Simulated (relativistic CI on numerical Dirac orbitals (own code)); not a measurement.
Calculated levels, Cf42+

Computed by Dirac-Coulomb-Breit CI, orbitals from a KLI potential per configuration, QED by a radiative potential, unscaled Slater integrals (own radial code, finite nucleus).

Configurations in the expansion (outside the closed core [Ar] 3d10): 4s²4p⁶4d¹⁰4f¹⁰, 4s²4p⁶4d⁹4f¹¹, 4s²4p⁶4d¹⁰4f⁹5s, 4s²4p⁶4d⁸4f¹², 4s²4p⁶4d¹⁰4f⁸5s², 4s²4p⁶4d¹⁰4f⁹5p, 4s²4p⁵4d¹⁰4f¹¹, 4s²4p⁶4d¹⁰4f⁸5s5p, 4s²4p⁶4d⁹4f¹⁰5s, 4s4p⁶4d¹⁰4f¹¹, 4s²4p⁴4d¹⁰4f¹², 4s²4p⁵4d⁹4f¹², 4p⁶4d¹⁰4f¹², 4s4p⁶4d⁹4f¹², 4p⁶4d¹⁰4f¹¹5s, 4p⁶4d¹⁰4f¹¹5p. Levels of other configurations are missing.

The lowest level is 4s²4p⁶4d¹⁰4f¹⁰ ⁵I8, with 56 % of that term; Hund's rules for 4s²4p⁶4d¹⁰4f¹⁰ give ⁵I with J = 8, in agreement.

| No. | Configuration | Term | J | E (cm⁻¹) | % | Next component (%) | Landé g | Lifetime (s) |
| --- | --- | --- | --- | --- | --- | --- | --- | --- |
| 1 | 4s²4p⁶4d¹⁰4f¹⁰ | ⁵I | 8 | 0 | 56 | 35 ³K | 1.178 |  |
| 2 | 4s²4p⁶4d¹⁰4f¹⁰ | ³G | 5 | 51922 | 47 | 19 ⁵F | 1.173 |  |
| 3 | 4s²4p⁶4d¹⁰4f¹⁰ | ³D | 2 | 59938 | 29 | 24 ³P | 1.183 |  |
| 4 | 4s²4p⁶4d¹⁰4f¹⁰ | ³H | 6 | 84521 | 48 | 25 ⁵G | 1.164 | 3.69e-02 |
| 5 | 4s²4p⁶4d¹⁰4f¹⁰ | ³F | 4 | 98456 | 50 | 20 ⁵F | 1.191 | 4.67e+00 |
| 6 | 4s²4p⁶4d¹⁰4f¹⁰ | ³F | 4 | 106159 | 36 | 25 ¹G | 1.114 | 2.83e-02 |
| 7 | 4s²4p⁶4d¹⁰4f¹⁰ | ⁵I | 7 | 131932 | 78 | 19 ³K | 1.135 | 1.22e-05 |
| 8 | 4s²4p⁶4d¹⁰4f¹⁰ | ¹D | 2 | 143514 | 28 | 20 ³P | 1.190 | 2.25e-03 |
| 9 | 4s²4p⁶4d¹⁰4f¹⁰ | ⁵I | 8 | 164071 | 35 | 23 ¹L | 1.093 | 1.75e-05 |
| 10 | 4s²4p⁶4d¹⁰4f¹⁰ | ⁵F | 5 | 179853 | 36 | 26 ³H | 1.129 | 2.14e-05 |
| 11 | 4s²4p⁶4d¹⁰4f¹⁰ | ³G | 4 | 183703 | 37 | 26 ⁵F | 1.060 | 1.45e-05 |
| 12 | 4s²4p⁶4d¹⁰4f¹⁰ | ⁵G | 6 | 187809 | 45 | 26 ⁵I | 1.202 | 3.85e-05 |
| 13 | 4s²4p⁶4d¹⁰4f¹⁰ | ⁵F | 3 | 193370 | 45 | 29 ³D | 1.223 | 2.55e-05 |
| 14 | 4s²4p⁶4d¹⁰4f¹⁰ | ³D | 1 | 194111 | 52 | 27 ⁵F | 0.554 | 1.79e-05 |
| 15 | 4s²4p⁶4d¹⁰4f¹⁰ | ⁵S | 2 | 197049 | 35 | 32 ³F | 1.294 | 2.17e-05 |
| 16 | 4s²4p⁶4d¹⁰4f¹⁰ | ³L | 9 | 198696 | 80 | 20 ³M | 1.085 | 1.33e-04 |
| 17 | 4s²4p⁶4d¹⁰4f¹⁰ | ⁵G | 5 | 209631 | 48 | 24 ⁵F | 1.236 | 2.04e-05 |
| 18 | 4s²4p⁶4d¹⁰4f¹⁰ | ³I | 7 | 215135 | 46 | 25 ³K | 1.054 | 7.49e-05 |
| 19 | 4s²4p⁶4d¹⁰4f¹⁰ | ³P | 0 | 218120 | 55 | 24 ⁵D |  | 6.44e-02 |
| 20 | 4s²4p⁶4d¹⁰4f¹⁰ | ³F | 3 | 223720 | 43 | 29 ⁵G | 1.038 | 1.79e-05 |
| 21 | 4s²4p⁶4d¹⁰4f¹⁰ | ⁵D | 4 | 223889 | 32 | 14 ³H | 1.128 | 2.84e-05 |
| 22 | 4s²4p⁶4d¹⁰4f¹⁰ | ³M | 10 | 224858 | 85 | 15 ¹N | 1.078 | 1.36e-02 |
| 23 | 4s²4p⁶4d¹⁰4f¹⁰ | ¹I | 6 | 239329 | 30 | 27 ³H | 1.011 | 9.59e-05 |
| 24 | 4s²4p⁶4d¹⁰4f¹⁰ | ³G | 5 | 245043 | 24 | 24 ³I | 1.012 | 3.89e-05 |
| 25 | 4s²4p⁶4d¹⁰4f¹⁰ | ⁵D | 3 | 249931 | 40 | 35 ³F | 1.269 | 2.17e-05 |
| 26 | 4s²4p⁶4d¹⁰4f¹⁰ | ³H | 4 | 256390 | 35 | 32 ¹G | 0.988 | 5.96e-05 |
| 27 | 4s²4p⁶4d¹⁰4f¹⁰ | ³I | 6 | 258326 | 29 | 28 ³H | 1.055 | 3.17e-05 |
| 28 | 4s²4p⁶4d¹⁰4f¹⁰ | ³P | 2 | 258548 | 24 | 24 ¹D | 1.109 | 9.48e-05 |
| 29 | 4s²4p⁶4d¹⁰4f¹⁰ | ¹L | 8 | 265030 | 40 | 33 ³K | 1.032 | 4.19e-04 |
| 30 | 4s²4p⁶4d¹⁰4f¹⁰ | ¹K | 7 | 281625 | 43 | 31 ³K | 1.036 | 9.02e-05 |
| 31 | 4s²4p⁶4d¹⁰4f¹⁰ | ³P | 1 | 284545 | 45 | 44 ⁵D | 1.360 | 1.93e-05 |
| 32 | 4s²4p⁶4d¹⁰4f¹⁰ | ³F | 2 | 287465 | 59 | 11 ¹D | 0.851 | 3.32e-05 |
| 33 | 4s²4p⁶4d¹⁰4f¹⁰ | ⁵I | 6 | 289823 | 56 | 29 ³H | 1.098 | 6.32e-06 |
| 34 | 4s²4p⁶4d¹⁰4f¹⁰ | ³G | 3 | 293326 | 41 | 34 ³F | 0.933 | 6.48e-05 |
| 35 | 4s²4p⁶4d¹⁰4f¹⁰ | ¹G | 4 | 293819 | 32 | 29 ³G | 0.999 | 2.65e-05 |
| 36 | 4s²4p⁶4d¹⁰4f¹⁰ | ³H | 5 | 305467 | 38 | 21 ³G | 1.040 | 2.28e-05 |
| 37 | 4s²4p⁶4d¹⁰4f¹⁰ | ³G | 5 | 317920 | 27 | 26 ⁵I | 1.107 | 1.03e-05 |
| 38 | 4s²4p⁶4d¹⁰4f¹⁰ | ⁵I | 4 | 327654 | 29 | 24 ¹G | 0.993 | 7.99e-06 |
| 39 | 4s²4p⁶4d¹⁰4f¹⁰ | ⁵F | 2 | 329344 | 62 | 28 ¹D | 1.016 | 9.20e-06 |
| 40 | 4s²4p⁶4d¹⁰4f¹⁰ | ³K | 8 | 331047 | 37 | 35 ³M | 1.023 | 9.77e-06 |
| 41 | 4s²4p⁶4d¹⁰4f¹⁰ | ³I | 7 | 332091 | 40 | 25 ³K | 1.050 | 1.02e-05 |
| 42 | 4s²4p⁶4d¹⁰4f¹⁰ | ³G | 3 | 339692 | 35 | 21 ⁵F | 1.015 | 8.82e-06 |
| 43 | 4s²4p⁶4d¹⁰4f¹⁰ | ³P | 1 | 344593 | 48 | 31 ⁵F | 1.029 | 1.33e-05 |
| 44 | 4s²4p⁶4d¹⁰4f¹⁰ | ⁵S | 2 | 348529 | 31 | 22 ¹D | 1.248 | 9.13e-06 |
| 45 | 4s²4p⁶4d¹⁰4f¹⁰ | ⁵G | 4 | 348638 | 35 | 22 ³F | 1.165 | 8.69e-06 |
| 46 | 4s²4p⁶4d¹⁰4f¹⁰ | ³P | 0 | 349616 | 87 | 12 ⁵D |  | 2.97e-05 |
| 47 | 4s²4p⁶4d¹⁰4f¹⁰ | ³M | 9 | 355932 | 80 | 20 ³L | 1.024 | 1.64e-05 |
| 48 | 4s²4p⁶4d¹⁰4f¹⁰ | ³G | 4 | 356501 | 31 | 28 ⁵G | 1.139 | 1.50e-05 |
| 49 | 4s²4p⁶4d¹⁰4f¹⁰ | ³K | 6 | 358554 | 46 | 24 ³H | 0.977 | 2.13e-05 |
| 50 | 4s²4p⁶4d¹⁰4f¹⁰ | ³G | 4 | 367437 | 41 | 36 ³F | 1.105 | 2.69e-05 |
| 51 | 4s²4p⁶4d¹⁰4f¹⁰ | ³F | 2 | 371695 | 33 | 20 ³D | 0.850 | 1.25e-05 |
| 52 | 4s²4p⁶4d¹⁰4f¹⁰ | ³I | 6 | 372697 | 38 | 35 ³H | 1.050 | 3.87e-05 |
| 53 | 4s²4p⁶4d¹⁰4f¹⁰ | ¹L | 8 | 374590 | 41 | 31 ³K | 1.036 | 2.35e-05 |
| 54 | 4s²4p⁶4d¹⁰4f¹⁰ | ⁵D | 3 | 374646 | 37 | 25 ³F | 1.207 | 1.54e-05 |
| 55 | 4s²4p⁶4d¹⁰4f¹⁰ | ³F | 3 | 377293 | 39 | 32 ³G | 1.034 | 2.44e-05 |
| 56 | 4s²4p⁶4d¹⁰4f¹⁰ | ³I | 5 | 377340 | 40 | 32 ³H | 0.988 | 1.57e-05 |
| 57 | 4s²4p⁶4d¹⁰4f¹⁰ | ³K | 7 | 379363 | 42 | 33 ³L | 0.981 | 2.08e-05 |
| 58 | 4s²4p⁶4d¹⁰4f¹⁰ | ³D | 2 | 391204 | 38 | 26 ³F | 1.097 | 3.32e-05 |
| 59 | 4s²4p⁶4d¹⁰4f¹⁰ | ¹I | 6 | 394595 | 39 | 31 ³I | 1.036 | 1.85e-05 |
| 60 | 4s²4p⁶4d¹⁰4f¹⁰ | ³H | 5 | 401200 | 33 | 30 ³G | 1.064 | 1.60e-05 |
| 61 | 4s²4p⁶4d¹⁰4f¹⁰ | ³F | 4 | 403977 | 39 | 36 ³H | 1.041 | 1.27e-05 |
| 62 | 4s²4p⁶4d¹⁰4f¹⁰ | ³D | 1 | 405446 | 52 | 46 ³P | 0.973 | 2.93e-05 |
| 63 | 4s²4p⁶4d¹⁰4f¹⁰ | ¹N | 10 | 411104 | 85 | 15 ³M | 1.008 | 3.20e-05 |
| 64 | 4s²4p⁶4d¹⁰4f¹⁰ | ⁵D | 2 | 411707 | 38 | 33 ³P | 1.319 | 8.28e-06 |
| 65 | 4s²4p⁶4d¹⁰4f¹⁰ | ³H | 5 | 412856 | 53 | 26 ¹H | 1.035 | 2.66e-05 |
| 66 | 4s²4p⁶4d¹⁰4f¹⁰ | ³F | 3 | 418129 | 53 | 33 ³G | 0.987 | 1.56e-05 |
| 67 | 4s²4p⁶4d¹⁰4f¹⁰ | ³P | 0 | 419019 | 76 | 21 ⁵D |  | 1.90e-05 |
| 68 | 4s²4p⁶4d¹⁰4f¹⁰ | ³K | 6 | 427393 | 51 | 36 ³H | 1.004 | 1.05e-05 |
| 69 | 4s²4p⁶4d¹⁰4f¹⁰ | ¹L | 8 | 428839 | 48 | 32 ³K | 1.016 | 2.79e-05 |
| 70 | 4s²4p⁶4d¹⁰4f¹⁰ | ³H | 4 | 432092 | 42 | 35 ³G | 0.928 | 1.75e-05 |

Energies count from the lowest computed level; lifetimes are radiative, by E1, M1, E2, M2 decay to levels of this space only; some are left blank where a channel outside the calculation adds to the decay or the decay crosses a small, uncertain gap.

The mean weight of the leading LS term, summed over parents, in these 70 levels is 45 %, and that of the leading jj configuration (from the same eigenvectors) 87 %, so jj coupling describes them better and the LS labels are nominal.

At this charge energies of transitions that change n are usually good to better than 1 %, and those within a shell (Δn = 0) to a few per cent.

LS names give the leading component of a level, which can be under half, so a name can repeat, a term be missing and a line seem to break the LS rules.

The calculation behind this took 14 s on one thread (processor not recorded).
